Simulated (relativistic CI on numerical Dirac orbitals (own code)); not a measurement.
# Line list: Electric-dipole lines, Es III

Calculated at this level of theory: Dirac-Coulomb-Breit CI, orbitals from a KLI potential per configuration, model QED, valence Slater integrals scaled by 0.85, P86 correlation estimate, and configurations built on the next ion tied to the tabulated ionisation energy (semi-empirical) (own radial code, finite nucleus).

CI space (outside the closed core [Xe] 4f14 5d10 6s2): 5f¹¹6p⁶, 5f¹⁰6p⁶6d, 5f¹⁰6p⁶7s, 5f¹⁰6p⁶7p, 5f¹⁰6p⁶7d, 5f¹⁰6p⁶8s, 5f¹⁰6p⁶6f, 5f¹⁰6p⁶7f, 5f⁹6p⁶7s², 5f¹¹6p⁵6d, 5f¹⁰6p⁶8p, 5f¹³6p⁴, 5f¹²6p⁵. Levels of other configurations are missing.

| λ vac (nm) | Lower | Upper | A (s⁻¹) | E lower (cm⁻¹) | E upper (cm⁻¹) |
| --- | --- | --- | --- | --- | --- |
| 194.74 | 5f¹¹6p⁶ ²H°11/2 [3] | 5f¹⁰6p⁶7s ⁴I13/2 [297] | 3.81e+05 | 9740.2 | 61090.5 |
| 265.87 | 5f¹⁰6p⁶7s ⁶I17/2 [11] | 5f¹⁰6p⁶7p ⁴K°17/2 [262] | 1.78e+08 | 21760.6 | 59372.6 |
| 269.18 | 5f¹⁰6p⁶7s ⁶I17/2 [11] | 5f¹⁰6p⁶7p ⁶H°15/2 [254] | 2.76e+08 | 21760.6 | 58910.1 |
| 280.28 | 5f¹⁰6p⁶7s ⁴I15/2 [12] | 5f¹⁰6p⁶7p ⁴K°17/2 [262] | 1.89e+08 | 23694.3 | 59372.6 |
| 283.96 | 5f¹⁰6p⁶7s ⁴I15/2 [12] | 5f¹⁰6p⁶7p ⁶H°15/2 [254] | 1.09e+08 | 23694.3 | 58910.1 |
| 300.73 | 5f¹⁰6p⁶6d ⁶H15/2 [16] | 5f¹⁰6p⁶7p ⁴K°17/2 [262] | 4.24e+07 | 26119.7 | 59372.6 |
| 304.97 | 5f¹⁰6p⁶6d ⁶H15/2 [16] | 5f¹⁰6p⁶7p ⁶H°15/2 [254] | 6.93e+07 | 26119.7 | 58910.1 |
| 308.23 | 5f¹⁰6p⁶6d ⁶I17/2 [17] | 5f¹⁰6p⁶7p ⁴K°17/2 [262] | 5.72e+07 | 26929.7 | 59372.6 |
| 312.69 | 5f¹⁰6p⁶6d ⁶I17/2 [17] | 5f¹⁰6p⁶7p ⁶H°15/2 [254] | 4.37e+07 | 26929.7 | 58910.1 |
| 314.08 | 5f¹⁰6p⁶6d ⁶G13/2 [18] | 5f¹⁰6p⁶7p ⁶H°15/2 [254] | 9.52e+07 | 27071.0 | 58910.1 |
| 328.59 | 5f¹⁰6p⁶6d ⁶K19/2 [22] | 5f¹⁰6p⁶7p ⁴K°17/2 [262] | 8.39e+07 | 28939.4 | 59372.6 |
| 372.90 | 5f¹⁰6p⁶6d ⁴L19/2 [28] | 5f¹⁰6p⁶7p ⁴K°17/2 [262] | 1.76e+07 | 32555.7 | 59372.6 |
| 376.23 | 5f¹⁰6p⁶6d ⁴K17/2 [29] | 5f¹⁰6p⁶7p ⁴K°17/2 [262] | 8.43e+06 | 32792.9 | 59372.6 |
| 377.06 | 5f¹⁰6p⁶7s ⁶I15/2 [30] | 5f¹⁰6p⁶7p ⁴K°17/2 [262] | 6.38e+05 | 32851.4 | 59372.6 |
| 382.89 | 5f¹⁰6p⁶6d ⁴K17/2 [29] | 5f¹⁰6p⁶7p ⁶H°15/2 [254] | 4.10e+06 | 32792.9 | 58910.1 |
| 412.94 | 5f¹⁰6p⁶6d ⁶H15/2 [38] | 5f¹⁰6p⁶7p ⁶H°15/2 [254] | 6.38e+05 | 34693.7 | 58910.1 |
| 516.03 | 5f¹⁰6p⁶6d ⁴H13/2 [56] | 5f¹⁰6p⁶7p ⁶H°15/2 [254] | 3.38e+05 | 39531.5 | 58910.1 |
| 561.86 | 5f¹⁰6p⁶6d ⁴I15/2 [66] | 5f¹⁰6p⁶7p ⁴K°17/2 [262] | 2.00e+05 | 41574.6 | 59372.6 |
| 576.85 | 5f¹⁰6p⁶6d ⁴I15/2 [66] | 5f¹⁰6p⁶7p ⁶H°15/2 [254] | 2.65e+05 | 41574.6 | 58910.1 |

Terms are leading LS components. Brackets give the number of a level in order of energy, since labels repeat. The list gives strong lines, with weight on those to low levels, without configurations that were not tied to measured data, without lines whose two gauges differ by over a factor of 2.5, among the lowest 300 of 8737 levels, so that lines to higher ones, which can be the strongest, are missing, and without lines across small gaps between configurations, and without 4 lines that miss the measured interval by over 3.5 %, start from a term whose rates miss tabulated ones by over 60 %, have gauges far apart or, lacking measured levels, span too small a gap for the errors found; lines with a level outside our table were not tested and can miss by more. Levels whose partners in the same complex of configurations lie outside the list can be far off, and so can their lines. Rates are taken at the computed energies, electric ones in the length gauge.

Configurations that consist of the next ion and one excited electron were tied to the tabulated ionisation energy; Rydberg ones are usually within 1,000 to 3,000 cm⁻¹ and the lowest ones within about 6,000 (9,000 in d shells), while levels on excited terms of the next ion carry the error of that term, and the other configurations can be misplaced by 10,000 cm⁻¹ or more. Rates follow the energies as ν³ (E1, M1) or ν⁵ (E2), so rates, branching and lifetimes can be off by large factors. The fine structure of a lone outer electron comes out too small, for d and f at times inverted, and misplaced configurations move strength between like terms.

LS names give the leading component of a level, which can be under half, so a name can repeat, a term be missing and a line seem to break the LS rules.

Cost: the run behind this took 20 s of wall time on one thread (processor not recorded).
